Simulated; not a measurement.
Lr II, 102 electrons, occupied as [Rn] 5f14 7s2.

All-electron calculation, scalar-relativistic Kohn-Sham, LDA (Slater exchange, VWN5 correlation), spin-polarised, spherical densities, finite nucleus; Fermi nuclear charge, rms radius 5.95 fm (estimated from 0.836 A^(1/3) + 0.57 fm). Program: a radial shooting solver on a logarithmic mesh with Libxc functionals.

Energy parts (eV):
part                       energy
total                 -1019721.44
kinetic                1267062.62
electron-nucleus      -2643867.25
Hartree                 372436.77
exchange-correlation    -15353.58

Orbitals (lengths in bohr, moments of r in powers of bohr; r(90%) holds 90 % of the orbital's charge):
orbital  occ.  eigenvalue (eV)  r(90%)
1s          2        -153645.8  0.0215
2s          2        -30071.27  0.0754
2p          6        -23833.29  0.0761
3s          2        -7861.558   0.183
3p          6        -6172.713   0.196
3d         10        -4955.804   0.186
4s          2        -2133.708   0.380
4p          6        -1584.758   0.421
4d         10        -1121.284   0.444
4f         14        -661.3567   0.443
5s          2        -505.8142   0.753
5p          6        -327.4018   0.866
5d         10        -166.1290    1.02
6s          2         -79.0360    1.67
6p          6         -38.1088    2.18
5f         14         -19.9856    1.57
7s          2         -11.7418    4.56

The highest occupied level is 7s at -11.742 eV. The electron density at the nucleus is 1.773e+07 e/bohr^3 (large components only). The density falls to 0.001 e/bohr^3 at r = 4.54 bohr.

The run behind this needed 4.1 s on one thread (processor not recorded).
